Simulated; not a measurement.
Calculated with an electronic-structure code (gas phase, PBE0-D4/def2-TZVP geometries, no zero-point term in ΔE). CCSD(T)/CBS adds triple-zeta CCSD(T) − MP2 to the extrapolated MP2 energy (def2 sets, frozen cores). def2 core potentials past Kr. For Cd, Ti outer-core shells are correlated without core-valence functions, which leaves a few kJ/mol of doubt a bond. Scalar relativity is left out up to krypton. One conformer a species, not always the lowest.

Reaction (substitution at a C–S bond): `C[S][Ti]([Cl])([Cl])[Cl]` + `[SH][Cd][Cl]` → `C[S][Cd][Cl]` + `[SH][Ti]([Cl])([Cl])[Cl]`

```tsv
species	CCSD/def2-TZVPP energy (Eh)
`C[S][Ti]([Cl])([Cl])[Cl]`	-2665.75528
`[SH][Cd][Cl]`	-1025.66486
`C[S][Cd][Cl]`	-1064.88652
`[SH][Ti]([Cl])([Cl])[Cl]`	-2626.52597
```

**Question.** Work out ΔE.

**Answer.** ΔE = (-1064.88652) + (-2626.52597) − (-2665.75528) − (-1025.66486) = 0.00765 Eh = +20.1 kJ/mol. CCSD(T)/CBS gives +23.1 kJ/mol.

Largest T1 diagnostic among the species: 0.026, so the coupled-cluster value is less sure than usual.

In def2-TZVPP, CCSD(T) changes the Hartree–Fock value by +5.5 kJ/mol (the triples alone add +1.9 kJ/mol) and MP2 changes it by +7.3 kJ/mol. The D4 term adds +3.7 kJ/mol with B3LYP and +2.2 kJ/mol with PBE0; it sums over pairs of atoms, weighted by their polarisabilities, and B3LYP, whose exchange is more repulsive, gets the larger term.

B3LYP here is the variant with VWN-RPA as its local correlation; programs differ in this.

Wall times of runs on species here (4 to 9 atoms): PBE0-D4/def2-TZVPP single point (4 runs), 1.2 to 8.6 s each; PBE0-D4/def2-TZVP vibrational analysis (4 runs), 16 s to 3.7 min each. They ran on 2 to 8 threads of Arm Neoverse V2 (where recorded). Some hosts were shared with other jobs. The program was a development build.
